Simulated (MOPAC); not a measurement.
MOPAC input (PM7):

```
PM7 FORCE THERMO(298,298) PRECISE LET GEO-OK AUX(PRECISION=9) THREADS=1
ClK

K     0.00000000 1    0.00000000 1   -1.29571353 1
Cl    0.00000000 1   -0.00000000 1    1.44579453 1
```

From the output:

```
    Cl    2   1.276780   1.276801

          HEAT OF FORMATION =     -43.332134 KCALS/MOLE

          ZERO POINT ENERGY       0.488 KCAL/MOL

           NORMAL COORDINATE ANALYSIS (Total motion = 1 Angstrom)

   Root No.       1

                 1 Sig

                 341.4

           1   -0.4756
           2   -0.0000
           3    0.0000
           4    0.5244
           5    0.0000
           6   -0.0000

           MASS-WEIGHTED COORDINATE ANALYSIS (NORMAL COORDINATES)

   Root No.       1

                 1 Sig

                 341.4

           1   -0.6896
           2   -0.0000
           3    0.0000
           4    0.7242
           5    0.0000
           6   -0.0000

          DESCRIPTION OF VIBRATIONS

 VIBRATION          1    1Sig        ATOM PAIR     ENERGY CONTRIBUTION    RADIAL
 FREQUENCY           341.39         K 1 -- Cl2        +100.0% (100.0%)    100.0%
 TRANSITION DIPOLE   4.6590
 TRAVEL (Ang.)       0.1031
 REDUCED MASS       18.5933
 EFFECTIVE MASS     37.1643
 FORCE CONSTANT      1.2768

      SYMMETRY NUMBER FOR POINT-GROUP C*v =  1

          SYSTEM IS A GROUND STATE

 ClK

          MOLECULE IS LINEAR

          THERE ARE  1 GENUINE VIBRATIONS IN THIS SYSTEM
          THIS THERMODYNAMICS CALCULATION IS LIMITED TO
          MOLECULES WHICH HAVE NO INTERNAL ROTATIONS

                    CALCULATED THERMODYNAMIC PROPERTIES
                                          *
   TEMP. (K)   PARTITION FUNCTION   H.O.F.    ENTHALPY  HEAT CAPACITY ENTROPY
                                   KCAL/MOL   CAL/MOLE    CAL/K/MOL  CAL/K/MOL

 298.00  VIB.     0.1238D+01                   232.5106     1.5924     1.2048
         ROT.     0.1717D+04                   592.1869     1.9872    16.7885
         INT.     0.2126D+04                   824.6975     3.5796    17.9934
         TRA.     0.6223D+27                  1480.4672     4.9680    38.8404
         TOT.                      -43.332    2305.1646     8.5476    56.8337

   *: NOTE: HEATS OF FORMATION ARE RELATIVE TO THE
            ELEMENTS IN THEIR STANDARD STATE AT 298K
              (=  Standard Enthalpy of Formation).

            Hvib:  Zero-point energy is not included.
                   frequencies of less than zero cm-1 are not included.
            Hrot = (3/2)RT
            Htra = (3/2)RT + pV = (5/2)RT

            Heat capacity is Cp, not Cv

          For more information, see: HTTP://OpenMOPAC.net/Manual/thermochemistry.html

           FORCE CONSTANT IN CARTESIAN COORDINATES (Millidynes/A)

    ATOM   CHEMICAL       X               Y               Z
   NUMBER   SYMBOL  FORCE CONSTANT  FORCE CONSTANT  FORCE CONSTANT

      1       K        1.276780        0.000019        0.000019
      2      Cl        1.276780        0.000019        0.000019

 **********************
 *                    *
 * JOB ENDED NORMALLY *
 *                    *
 **********************

 == MOPAC DONE ==
```
